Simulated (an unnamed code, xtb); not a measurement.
Species: BI (charge 0, singlet). SMILES: [B]I

Atoms: B1, I2. Bonds: B1-I2.

Optimised bond lengths (Å) and angles (degrees) at several levels: GFN-FF with xtb; GFN1-xTB with xtb; GFN2-xTB with xtb; SVWN5/def2-TZVP with the unnamed code; PBE/def2-TZVP with the unnamed code; PBE0/def2-TZVP with the unnamed code; MP2/def2-TZVP with the unnamed code.

```
coordinate  GFN-FF  GFN1-xTB  GFN2-xTB  SVWN5/def2-TZVP  PBE/def2-TZVP  PBE0/def2-TZVP  MP2/def2-TZVP
----------  ------  --------  --------  ---------------  -------------  --------------  -------------
B1-I2        2.131     2.100     2.001            2.117          2.146           2.131          2.123
```
